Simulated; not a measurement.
Reactions of C2H6NOSb (`CC(O)=[N][SbH2]`).

Program: an electronic-structure code. Geometries: PBE0-D4/def2-TZVP. ΔE: electronic, gas phase. CCSD(T)/CBS is the MP2 limit (def2-TZVPP, def2-QZVPP) plus CCSD(T) − MP2 in def2-TZVPP, frozen cores. This one scheme is used for every species, atoms too. Double bonds are as drawn, so ΔE can hold a change between cis and trans. No spin–orbit coupling; open shells (•) take unrestricted orbitals. Spin–orbit coupling would lower the free atoms: a little for C, O. Elements past krypton have def2 core potentials. Bonds to Sb are less sure, by a few kJ/mol each and by 10 to 20 or more in all where they break to atoms, as the def2 sets lack core-valence functions. One conformer a species, not always the lowest.

(1) Order these by ΔE at CCSD(T)/CBS, lowest first. (Best estimate.)
A. `C/C(O)=[N]\[SbH2]` → `N[CH2][SbH][CH]=O`
B. `C/C(O)=[N]\[SbH2]` → 2 C• + 6 H• + N• + O• + Sb•
C. `C/C(O)=[N]\[SbH2]` + CH₃SH → `C[S][SbH2]` + `CC(=N)O`
D. `C/C(O)=[N]\[SbH2]` + `CC(C)[SiH3]` → `C[CH](C)[SbH2]` + `C/C(O)=N\[SiH3]`
E. `C/C(O)=[N]\[SbH2]` + `C=N` → `C=[N][SbH2]` + `CC(=N)O`
F. `C/C(O)=[N]\[SbH2]` + `N[SiH](O)F` → `N[SiH](F)[O][SbH2]` + `CC(=N)O`

Largest T1 diagnostic: 0.015, for `N[CH2][SbH][CH]=O`.

Answers

(1) C (-61.9 kJ/mol), D (-50.4 kJ/mol), F (-29.8 kJ/mol), E (+1.7 kJ/mol), A (+77.2 kJ/mol), B (+3918.1 kJ/mol).

Wall-clock times of runs on species here (5 to 14 atoms): PBE0-D4/def2-TZVPP single point (12 runs), 0.35 to 6 s each on 2 to 4 threads; CCSD(T)/def2-TZVPP single point (12 runs), 1.4 s to 5.8 min each on 2 to 4 threads, plus one NVIDIA H100 GPU for one of the runs. They ran on various AMD EPYC, Arm Neoverse and Intel Xeon processors (where recorded). Some hosts and some GPUs were shared, so the times are rough. The program was a development build.
